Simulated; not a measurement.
C₂H₃O (SMILES C[C-]=O), charge -1, singlet, geometry from GFN2-xTB (a gas-phase anion, which may not be bound at this level); CCSD/6-31G.

Starting point, a job that works:

Input for the program:
Input:
```yaml
crystal:
  periodic: [false, false, false]
  atoms:
    - {symbol: O, position_ang: [1.20222232, 0.35798886, 0.02041500]}
    - {symbol: C, position_ang: [-0.02392463, 0.67055660, -0.01272229]}
    - {symbol: C, position_ang: [-0.96955705, -0.66523219, -0.00962122]}
    - {symbol: H, position_ang: [-0.42231874, -1.62047315, 0.01999328]}
    - {symbol: H, position_ang: [-1.63707983, -0.62162665, 0.85936536]}
    - {symbol: H, position_ang: [-1.59748991, -0.65375760, -0.90861757]}
basis:
  gaussian:
    orbitals: 6-31G
total_charge: -1
magnetization: {spin_polarized: false}
correlation: {method: ccsd}
```

It converges to -152.49416 Eh.

Edit:
```diff
 correlation: {method: ccsd}
+accuracy: tight
```

**Question.** What happens when this is run?

**Answer.** accuracy has a value that isn't offered. The program stops before any SCF cycle: `Error: YAML parse error: error: line 16 column 1: unknown variant 'tight', expected one of low, medium, high`.

Edit:
```diff
 total_charge: -1
-magnetization: {spin_polarized: false}
+magnetization: {spin_polarized: true, initial_magnetization: 1}
 correlation: {method: ccsd}
```

**Question.** What happens when this is run?

**Answer.** initial_magnetization was given the multiplicity, not the unpaired electrons. The program stops before any SCF cycle: `Error: a molecule whose nuclei and cores have a total charge of 23 cannot have a net charge of -1 together with 1 unpaired electrons`.

Edit:
```diff
 crystal:
-  periodic: [false, false, false]
   atoms:
```

**Question.** What does the program do after this edit?

**Answer.** periodic was left out. The program stops before any SCF cycle: `Error: YAML parse error: error: line 2 column 3: crystal: missing field 'lattice' (a structure is typed as 'lattice' and 'atoms', a molecule's as 'atoms' in Å alone, or read from a run's directory, 'checkpoint')`.

Edit:
```diff
 magnetization: {spin_polarized: false}
-correlation: {method: ccsd}
+correlation: {method: ccsd, frozen_orbitals: {"O": 0}}
```

**Question.** What happens when this is run?

**Answer.** frozen_orbitals names only one element. The program stops before any SCF cycle: `Error: "frozen_orbitals" has no count for C`.
